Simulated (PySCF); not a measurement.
Someone meant to run DF-MP2/cc-pVDZ (PySCF) on fluoroethane (C2H5F), singlet, geometry from GFN2-xTB.

Input for PySCF:
```python
from pyscf import gto, scf, mp

mol = gto.Mole()
mol.atom = '''
    C     1.18325814   -0.13796131    0.24648397
    C    -0.31033671   -0.40122730    0.21979882
    F    -0.95478815    0.57674592   -0.50155248
    H     1.67852231   -0.91696751    0.81868285
    H     1.58089564   -0.13113502   -0.76533022
    H     1.38589035    0.82600385    0.70652908
    H    -0.74383273   -0.38101401    1.22513397
    H    -0.54591072   -1.35246895   -0.26874016
'''
mol.basis = 'cc-pvdz'
mol.verbose = 4
mol.build()

mf = scf.RHF(mol)
mf = mf.density_fit(auxbasis='def2-universal-jkfit')
mf.kernel()

pt = mp.MP2(mf, frozen=[1, 2, 3])
pt.kernel()
print('E(MP2) = %.10f' % pt.e_tot)
```

The log (banner, timings and long lists left out):

```
PySCF version 2.14.0

[INPUT] verbose = 4
[INPUT] num. atoms = 8
[INPUT] num. electrons = 26
[INPUT] charge = 0
[INPUT] spin (= nelec alpha-beta = 2S) = 0
[INPUT] symmetry False subgroup None
[INPUT] Mole.unit = angstrom
[INPUT] Symbol           X                Y                Z      unit          X                Y                Z       unit  Magmom
[INPUT]  1 C      1.183258140000  -0.137961310000   0.246483970000 AA    2.236033819262  -0.260709091686   0.465787197396 Bohr   0.0
[INPUT]  2 C     -0.310336710000  -0.401227300000   0.219798820000 AA   -0.586451388299  -0.758209710699   0.415359572303 Bohr   0.0
[INPUT]  3 F     -0.954788150000   0.576745920000  -0.501552480000 AA   -1.804288110480   1.089891832260  -0.947796824296 Bohr   0.0
[INPUT]  4 H      1.678522310000  -0.916967510000   0.818682850000 AA    3.171947459872  -1.732817459024   1.547086369378 Bohr   0.0
[INPUT]  5 H      1.580895640000  -0.131135020000  -0.765330220000 AA    2.987459791119  -0.247809273139  -1.446264510653 Bohr   0.0
[INPUT]  6 H      1.385890350000   0.826003850000   0.706529080000 AA    2.618953200178   1.560921054336   1.335146460241 Bohr   0.0
[INPUT]  7 H     -0.743832730000  -0.381014010000   1.225133970000 AA   -1.405640142188  -0.720012128522   2.315167669201 Bohr   0.0
[INPUT]  8 H     -0.545910720000  -1.352468950000  -0.268740160000 AA   -1.031621749264  -2.555795907478  -0.507845301072 Bohr   0.0

nuclear repulsion = 79.504942237062
number of shells = 30
number of NR pGTOs = 113
number of NR cGTOs = 67
basis = cc-pvdz
ecp = {}

******** <class 'pyscf.df.df_jk.DFRHF'> ********
method = DFRHF
initial guess = minao
damping factor = 0
level_shift factor = 0
DIIS = <class 'pyscf.scf.diis.CDIIS'>
diis_start_cycle = 1
diis_space = 8
diis_damp = 0
SCF conv_tol = 1e-09
SCF conv_tol_grad = None
SCF max_cycles = 50
direct_scf = False
Set gradient conv threshold to 3.16228e-05
Initial guess from minao.
******** <class 'pyscf.df.df.DF'> ********
auxbasis = def2-universal-jkfit
init E= -178.30434424244
  HOMO = -0.362930344322519  LUMO = 0.138325577146325  gap/eV = 13.63987
cycle= 1 E= -178.027958686414  delta_E= 0.276  |g|= 0.515  |ddm|= 2.23
  HOMO = -0.488057612321365  LUMO = 0.164481147083826  gap/eV = 17.75648
cycle= 2 E= -178.074987037535  delta_E= -0.047  |g|= 0.29  |ddm|= 0.475
  HOMO = -0.493446357757978  LUMO = 0.181639283654573  gap/eV = 18.37002
cycle= 3 E= -178.08912988265  delta_E= -0.0141  |g|= 0.0416  |ddm|= 0.175
  HOMO = -0.489461471099358  LUMO = 0.185228702186651  gap/eV = 18.35925
cycle= 4 E= -178.089697036964  delta_E= -0.000567  |g|= 0.00916  |ddm|= 0.0405
  HOMO = -0.491735983359211  LUMO = 0.184936003092353  gap/eV = 18.41318
cycle= 5 E= -178.089723541524  delta_E= -2.65e-05  |g|= 0.0023  |ddm|= 0.0118
  HOMO = -0.491495637196981  LUMO = 0.184987504451032  gap/eV = 18.40804
cycle= 6 E= -178.089726059042  delta_E= -2.52e-06  |g|= 0.00066  |ddm|= 0.00369
  HOMO = -0.491562418599875  LUMO = 0.184992288645871  gap/eV = 18.40999
cycle= 7 E= -178.089726284441  delta_E= -2.25e-07  |g|= 0.000133  |ddm|= 0.00131
  HOMO = -0.491554675294772  LUMO = 0.184996608638136  gap/eV = 18.40990
cycle= 8 E= -178.089726294583  delta_E= -1.01e-08  |g|= 1.63e-05  |ddm|= 0.000251
  HOMO = -0.49155379562686  LUMO = 0.184996822195312  gap/eV = 18.40988
cycle= 9 E= -178.089726294733  delta_E= -1.5e-10  |g|= 3.38e-06  |ddm|= 3.49e-05
  HOMO = -0.491553941344428  LUMO = 0.184996816795407  gap/eV = 18.40988
Extra cycle  E= -178.08972629474  delta_E= -7.16e-12  |g|= 1.24e-06  |ddm|= 6.51e-06
converged SCF energy = -178.08972629474

******** <class 'pyscf.mp.dfmp2.DFRMP2'> ********
nocc = 10, nmo = 64
frozen orbitals [1, 2, 3]
E(DFRMP2) = -178.511398251436  E_corr = -0.421671956695423
E(SCS-DFRMP2) = -178.507485151512  E_corr = -0.417758856772132
E_corr(same-spin) = -0.101824028379663
E_corr(oppo-spin) = -0.319847928315759
E(MP2) = -178.5113982514
```

### Question
Diagnose this run.

### Answer
The frozen orbitals were listed from 1, but PySCF counts from 0. The run ends without an error, but with the wrong result: -178.51140 Eh against -178.56430 Eh for the correct input (33.20 kcal/mol). Signs: MP2 correlation energy -0.4217 Eh in place of -0.4746 Eh. Mend: frozen=3.
```diff
-pt = mp.MP2(mf, frozen=[1, 2, 3])
+pt = mp.MP2(mf, frozen=3)
 pt.kernel()
```
